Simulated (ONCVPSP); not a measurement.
## PBE ONCV dataset for tungsten (W), scalar-relativistic all-electron reference.

The input file (ONCVPSP 4.0.1):

```
# ATOM AND REFERENCE CONFIGURATION
# atsym  z   nc   nv     iexc    psfile
  W 74.00   10    5        4      upf
#
#   n    l    f
    1    0    2.00
    2    0    2.00
    2    1    6.00
    3    0    2.00
    3    1    6.00
    3    2   10.00
    4    0    2.00
    4    1    6.00
    4    2   10.00
    4    3   14.00
    5    0    2.00
    5    1    6.00
    5    2    4.00
    6    0    1.50
    6    1    0.50
#
# PSEUDOPOTENTIAL AND OPTIMIZATION
# lmax
    2
#
#   l,   rc,      ep,       ncon, nbas, qcut
    0    1.55    0.00    5   10    9.00
    1    1.80    0.00    3    7    8.20
    2    1.65    0.00    4    7    6.50
#
# LOCAL POTENTIAL
# lloc, lpopt,  rc(5),   dvloc0
    4    5    1.35    0.00
#
# VANDERBILT-KLEINMAN-BYLANDER PROJECTORs
# l, nproj, debl
    0    2    3.70
    1    2    3.80
    2    3    2.90
#
# MODEL CORE CHARGE
# icmod, fcfact, rcfact
    1    0.45    0.00
#
# LOG DERIVATIVE ANALYSIS
# epsh1, epsh2, depsh
   -4.00    5.00    0.02
#
# OUTPUT GRID
# rlmax, drl
    6.00    0.01
#
# TEST CONFIGURATIONS
# ncnf
    4
# nvcnf
#   n    l    f
    5
    5    0    2.00
    5    1    6.00
    5    2    4.00
    6    0    2.00
    6    1    0.00
#
    5
    5    0    2.00
    5    1    6.00
    5    2    4.00
    6    0    1.00
    6    1    0.00
#
    5
    5    0    2.00
    5    1    6.00
    5    2    4.00
    6    0    0.00
    6    1    0.00
#
    5
    5    0    2.00
    5    1    6.00
    5    2    4.00
    6    0    1.50
    6    1    0.00
#
```

Command:

```bash
oncvpsp.x < W.dat > W.out
```

Resulting log (shortened: citation, most of the input echo, consistency checks and plot data are left out):

```
ONCVPSP  (Optimized Norm-Conservinng Vanderbilt PSeudopotential)
scalar-relativistic version 4.0.1

#   n    l    f        energy (Ha)
    1    0    2.00    -2.5540472E+03
    2    0    2.00    -4.4084272E+02
    2    1    6.00    -3.8549891E+02
    3    0    2.00    -1.0155258E+02
    3    1    6.00    -8.5166109E+01
    3    2   10.00    -6.6332679E+01
    4    0    2.00    -2.0974451E+01
    4    1    6.00    -1.5600499E+01
    4    2   10.00    -8.7925003E+00
    4    3   14.00    -1.2506690E+00
    5    0    2.00    -2.9363687E+00
    5    1    6.00    -1.6182436E+00
    5    2    4.00    -1.9177336E-01
    6    0    1.50    -2.3020447E-01
    6    1    0.50    -6.4899218E-02

Reference configufation results
  iterations    32
  all-electron total energy (Ha)   -1.61424321D+04

Begin loop to  construct optimized pseudo wave functions
and semi-local pseudopoentials for all angular momenta

Calculating optimized projector #   1

 for l=   0

    Fraction of norm inside rc  0.908240
    Optimizing pswf for qcut=   8.99 a_B^-1,  ecut=  40.43 Ha
    Residual kinetic energy error=  2.40D-06 Ha
 ERROR pspot:  first pseudo wave function has node,          program will stop
 ERROR pspot: try changing psp parameters for this l
```

The run stopped because the optimised pseudo-wave of the first projector has a node, so the radial equation cannot be inverted for a potential.

The run took about 0.33 s on one core of a shared server CPU.
